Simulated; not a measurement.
As3+, 30 electrons, occupied as [Ar] 3d10 4s2.

Method: Dirac Kohn-Sham, BLYP, spin-unpolarised, spherical densities, point nucleus; computed with a radial shooting solver on a logarithmic mesh with Libxc functionals.

Energy parts (hartree):
part                       energy
total                 -2259.33425
kinetic                2310.50975
electron-nucleus      -5415.56661
Hartree                 928.94986
exchange-correlation    -83.22725

Orbitals (lengths in bohr, moments of r in powers of bohr; r(90%) holds 90 % of the orbital's charge):
orbital  occ.  eigenvalue (hartree)  r(90%)
1s1/2       2             -431.9487  0.0813
2s1/2       2             -55.89558   0.314
2p1/2       2             -50.08684   0.286
2p3/2       4             -48.74173   0.291
3s1/2       2              -8.24367   0.893
3p1/2       2              -6.29197   0.935
3p3/2       4              -6.10674   0.952
3d3/2       4              -2.76459    1.12
3d5/2       6              -2.73756    1.13
4s1/2       2              -1.63671    2.56
4p1/2       0              -1.22443    2.97
4p3/2       0              -1.20700    3.00
4d3/2       0              -0.66823    4.31
4d5/2       0              -0.66659    4.32

The highest occupied level is 4s1/2 at -44.537 eV. For comparison, the ionisation energy in NIST's Atomic Spectra Database is 50.2 eV (measured). In exact Kohn-Sham theory the highest level is minus the ionisation energy, but local and semilocal functionals leave it too shallow, through self-interaction and a potential that decays too fast; potentials with the right tail come closer. Summed over all electrons, <r^2> = 16.42 bohr^2, which gives a Langevin (diamagnetic) susceptibility term of -13 x 10^-6 cm^3/mol. The density falls to 0.001 e/bohr^3 at r = 3.15 bohr.

The calculation behind this took 0.11 s of wall time on one thread (processor not recorded).
